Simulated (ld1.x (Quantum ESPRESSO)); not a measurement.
# Configuration tests for vanadium (TM)

ld1.x (Quantum ESPRESSO) 7.5 input, shortened:

```
&input
   title='V', zed=23., rel=1, dft='PBE', iswitch=3,
   config='[Ar] 3d3 4s1 4p0 4f-2'
 /
 &inputp
   pseudotype=2, tm=.true., lloc=1,
   nlcc=.true., new_core_ps=.true., rcore=0.75
 /
4
3S  1  0   2.00   0.00  1.25  1.25  0.0
3D  3  2   3.00   0.00  1.95  1.95  0.0
4F  4  3  -2.00   0.45  1.70  1.70  0.0
3P  2  1   6.00   0.00  1.00  1.00  0.0
 &test
   configts(1)='3s2 3p6 3d3 4s1 4p0'
 /
```

Occupied shells without a wave of their own: 4s. They enter only through the test configuration that unscreens the potential, and ld1.x also counts them in the model core charge.

Energies are relative to the spin-unpolarised reference configuration 3s2 3p6 3d3 4s1 4p0; without spin polarisation the order of configurations can differ from experiment.

ld1.x takes every shell without a wave as core, so the model core holds the 4s electrons as well and exchange and correlation see them twice. This cancels in the reference configuration, but the file is broken for other ones, and its errors say nothing about a proper core correction.

```tsv
valence configuration	charge	ΔE all-electron (eV)	error AE − PS (meV)
3s2 3p6 3d3 4s2 4p0	0	-7.735	+6.9
3s2 3p6 3d3 4s0 4p0	+2	14.296	-325
3s2 3p6 3d2 4s0 4p0	+3	43.194	-507
3s2 3p6 3d3 4s1 4p1	0	-4.387	-104
3s2 3p6 3d3 4s1.5 4p0	+0.5	-4.643	+36
3s2 3p6 3d4 4s0 4p0	+1	-0.538	-114
3s2 3p6 3d2 4s2 4p0	+1	3.240	+253
```

Levels in the configuration 3s2 3p6 3d3 4s2 4p0:

| level | all-electron (eV) | pseudo (eV) |
| --- | --- | --- |
| 3s | -70.235 | -70.032 |
| 3p | -44.041 | -43.852 |
| 3d | -5.164 | -4.979 |
| 4s | -4.702 | -4.591 |

Cost: the calculation behind this took 2.5 s of wall time on one thread (processor not recorded).
